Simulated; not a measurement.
## Counterpoise correction, worked out

The pair of CH4S (SMILES CS, atoms 1–6) and BH3O3 (SMILES OB(O)O, atoms 7–13), both closed shells, in one local arrangement (a lower one may exist), relaxed at PBE0-D4/def2-TZVP:

C1  (0.005, -0.859, -1.906)
S2  (1.438, 0.197, -1.583)
H3  (-0.921, -0.373, -1.606)
H4  (0.146, -1.750, -1.294)
H5  (-0.031, -1.152, -2.954)
H6  (1.083, 1.233, -2.359)
O7  (-0.766, 1.270, 0.711)
B8  (-0.461, 0.447, 1.757)
O9  (-1.397, 0.305, 2.737)
O10  (0.722, -0.249, 1.868)
H11  (-0.064, 1.286, 0.050)
H12  (-1.090, -0.280, 3.431)
H13  (1.334, -0.075, 1.148)
(Å)

Program: an electronic-structure code. Basis: def2-TZVPPD. Cores are frozen in the correlated methods.

CCSD(T) total energies in eV:

| system | geometry | basis functions | energy |
| --- | --- | --- | --- |
| pair | pair | all | -18785.19626 |
| CH4S | as in the pair | all (partner as ghosts) | -11923.18862 |
| BH3O3 | as in the pair | all (partner as ghosts) | -6861.74221 |
| CH4S | as in the pair | its own | -11923.16483 |
| BH3O3 | as in the pair | its own | -6861.72703 |
| CH4S | free (PBE0-D4 minimum) | its own | -11923.16574 |
| BH3O3 | free (PBE0-D4 minimum) | its own | -6861.73670 |

Problem. Work out the interaction energy with and without the counterpoise correction, the superposition error, and the binding energy from the relaxed fragments.

Solution. Without correction: -18785.19626 − (-11923.16483) − (-6861.72703) = -0.30440 eV.
With correction (each fragment in the whole basis): -18785.19626 − (-11923.18862) − (-6861.74221) = -0.26543 eV = -6.12 kcal/mol.
The superposition error is the difference, 0.03897 eV, 13 % of the uncorrected value: each fragment borrows its partner's functions.
Deformation from the free shapes: 0.00091 eV for CH4S and 0.00967 eV for BH3O3.
Binding energy from relaxed fragments: -0.26543 + 0.00091 + 0.00967 = -0.25485 eV = -5.88 kcal/mol (electronic, without zero-point energy; negative means bound). For comparison, the corrected interaction energy by CCSD(T) at an estimated basis limit (MP2 extrapolated from triple and quadruple zeta, plus CCSD(T) − MP2 in triple zeta) is -0.293 eV; triple zeta with the correction binds less.

No T1 diagnostic of these runs exceeds 0.013.

For scale, one of the runs: CCSD(T)/def2-TZVPPD, 364 basis functions, launched by `dft run in.yaml --threads 2 --pin off --events-out ev --progress --plain --max-ram 22528MiB --backend cuda --devices 0, --max-vram 18GiB`. Time: 11 s of wall clock on 2 CPU threads of an AMD EPYC 7R13 and a share of one NVIDIA H100; the host was shared. Peak host memory: 0.87 GiB.
